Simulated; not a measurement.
`[NH2][Al]([SiH3])[CH2][SiH3]` + CH₃OH → `C[O][Al]([NH2])[SiH3]` + `C[SiH3]`  (ligand exchange at the Al–C bond)

Computed with an electronic-structure code on PBE0-D4/def2-TZVP structures; ΔE is electronic, products minus reactants. CCSD(T)/CBS adds triple-zeta CCSD(T) − MP2 to the extrapolated MP2 energy (def2 sets, frozen cores). This one scheme is used for every species. Functionals use def2-TZVPP. Each species was taken in one conformer, which may not be the lowest.

| level | ΔE (kcal/mol) |
| --- | --- |
| PBE0-D4 | -27.1 |
| CCSD/CBS(def2) | -29.2 |

What does CCSD(T)/CBS give? (Best estimate.)

The calculation gave: -28.6 kcal/mol. The listed levels differ from it by 1.5, -0.6 kcal/mol.

Largest T1 diagnostic among the species: 0.013.

The D4 term adds +1.1 kcal/mol with B3LYP and +0.7 kcal/mol with PBE0; it sums over pairs of atoms, weighted by their polarisabilities, and B3LYP, whose exchange is more repulsive, gets the larger term. In def2-TZVPP, CCSD(T) changes the Hartree–Fock value by +4.2 kcal/mol (the triples alone add +0.7 kcal/mol) and MP2 changes it by +3.8 kcal/mol.

B3LYP here is the variant with VWN-RPA as its local correlation; programs differ in this.

CCSD(T)/CBS has its own doubt, a few kJ/mol and more with outer-core shells, so smaller differences from it don't rank the levels.

Wall times of runs on species here: PBE0-D4/def2-TZVP relaxation (4 runs), 2.9 s to 2 min each. They ran on 2 to 4 threads of various AMD EPYC and Arm Neoverse processors (where recorded), plus one NVIDIA H100 GPU for one of the runs. Some shared hosts and GPUs; development build.
